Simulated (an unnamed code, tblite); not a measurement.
Cost and result up the ladder for WCp(C6H6) (C11H11W) (23 atoms). Total charge 0; doublet. Geometry: PBE-D4/def2-SVP.

```xyz
23

W    -0.0097    0.0149    0.0172
C    -1.4839    0.2899    1.7872
C    -1.5638    1.4601    0.9530
C    -0.2803    2.1107    0.9759
C     0.5929    1.3420    1.8230
C    -0.1510    0.2172    2.3248
H    -2.3021   -0.4105    1.9948
H    -2.4534    1.8074    0.4137
H    -0.0199    3.0411    0.4567
H     1.6358    1.5838    2.0621
H     0.2250   -0.5489    3.0140
C     0.8312   -2.0082   -0.4514
C    -0.4972   -1.9181   -1.0061
C    -0.8373   -0.8304   -1.8885
C     0.1494    0.1675   -2.2169
C     1.4769    0.0766   -1.6640
C     1.8181   -1.0102   -0.7820
H     1.0806   -2.8160    0.2505
H    -1.2604   -2.6571   -0.7248
H    -1.8609   -0.7374   -2.2776
H    -0.1231    1.0202   -2.8542
H     2.2154    0.8615   -1.8799
H     2.8177   -1.0561   -0.3275
```

The unnamed code on 4 threads of Intel Xeon on a shared host; xTB runs through tblite. Times are rough, summed over both states, and most runs start from the orbitals of an earlier one. PBE-QIDH/def2-TZVP serves as the yardstick here, not as an exact answer. The other state is a quartet at its own geometry.

In the def2 sets W takes a core potential; there is no spin–orbit coupling. The xTB rows come from tblite. Correlated methods freeze 11 core orbitals; core or outer-core shells of W are correlated, in sets that lack core-valence functions.

Run but left out: MP2/def2-SVP (quartet: ⟨S²⟩ 3.97, where a pure state has 3.75).

Correlated methods converge slowly with the basis.

xTB has no spin-polarisation term.

```
                         level  functions  wall time  quartet − doublet (eV)  difference from PBE-QIDH/def2-TZVP (eV)                                                                           remarks
                      GFN1-xTB         75          –                    3.00                                     0.37                                                                                 –
                      GFN2-xTB         64          –                    1.95                                    -0.69                                                                                 –
PBE-D4/def2-TZVP (with forces)        447       81 s                    2.39                                    -0.25                                                                                 –
           r2SCAN-D4/def2-TZVP        447    2.3 min                    2.17                                    -0.47                                                                                 –
             PBE0-D4/def2-TZVP        447    2.8 min                    2.33                                    -0.31                                                                                 –
                  HF/def2-TZVP        447    3.1 min                    1.23                                    -1.41  spin-contaminated (⟨S²⟩ 0.90) (doublet), spin-contaminated (⟨S²⟩ 3.99) (quartet)
            PBE-QIDH/def2-TZVP        447    5.3 min                    2.64                                     0.00                                                                                 –
```
